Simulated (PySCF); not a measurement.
Species: C6H9O2 (doublet state).
SMILES with atom numbers: `[CH3:1][C:2]1([CH3:3])[CH2:4][C:5](=[O:6])[CH:7][O:8]1` (hydrogens: H9, H10, H11 on C1; H12, H13, H14 on C3; H15, H16 on C4; H17 on C7)

Method used: UKS B3LYP, pcH-1 on C H O, non-relativistic, mean-field spin-orbit, GIAO (PySCF 2.14.0). Isolated species at its GFN2-xTB geometry, gas phase. A GFN2-xTB geometry isn't a minimum of the functional, and hyperfine couplings can be far from their values at a DFT geometry. Stability of the SCF solution: not tested.

(1) Match the computed a_iso(17O) values -26.6, -20.3 MHz with the sites O6; O8.

(2) Match the computed a_iso(1H) values -41.0, +12.6, -0.1 MHz (means over equivalent nuclei) with the sites H9 (×6); H15/H16; H17.

Answers

(1) 
| site | a_iso (MHz) | ρ(0) (bohr⁻³) | position | distance from C7 (Å) | spin population | largest \|T\| (MHz) |
| --- | --- | --- | --- | --- | --- | --- |
| O6 | -20.3 | +0.0335 | 2 bonds from C7 | 2.38 | +0.29 | 90.9 |
| O8 | -26.6 | +0.0439 | 1 bond from C7 | 1.33 | +0.18 | 81.6 |

(2) 
```json
{"site": "H9 (×6)", "a_iso (MHz)": "-0.1", "ρ(0) (bohr⁻³)": "0.0000", "position": "4 bonds from C7", "distance from C7 (Å)": "3.76", "bound to": "C1/C3", "spin population there": "+0.01", "largest |T| (MHz)": "3.1"}
{"site": "H15/H16", "a_iso (MHz)": "+12.6", "ρ(0) (bohr⁻³)": "+0.0028", "position": "3 bonds from C7", "distance from C7 (Å)": "3.08", "bound to": "C4", "spin population there": "-0.01", "largest |T| (MHz)": "3.6"}
{"site": "H17", "a_iso (MHz)": "-41.0", "ρ(0) (bohr⁻³)": "-0.0092", "position": "1 bond from C7", "distance from C7 (Å)": "1.07", "bound to": "C7", "spin population there": "+0.58", "largest |T| (MHz)": "24.8"}
```

ρ(0) is the spin density at the nucleus and T the dipolar tensor; entries for several nuclei are means. The Mulliken spin populations are largest on C7 (+0.58), O6 (+0.29) and O8 (+0.18). Three atoms exceed +0.15. The angles at C7 add up to 360.0°, so it is planar; its axial dipolar tensor and the negative coupling of its proton fit spin in a p orbital normal to that plane.

Nuclei that the bonding pattern makes equivalent are averaged, as if the motion that swaps them (rotation, inversion, ring flip) were fast.

C7, the radical centre as drawn in `CC1(C)CC(=O)[CH]O1`, holds a spin population of +0.58 out of 1.

Time: 80 s (with the writing of density and orbital grids); peak memory 1.1 GiB. Hardware: one thread, Arm Neoverse V2 (aarch64), no GPU, shared host with 32 logical CPUs at a one-minute load of 18.
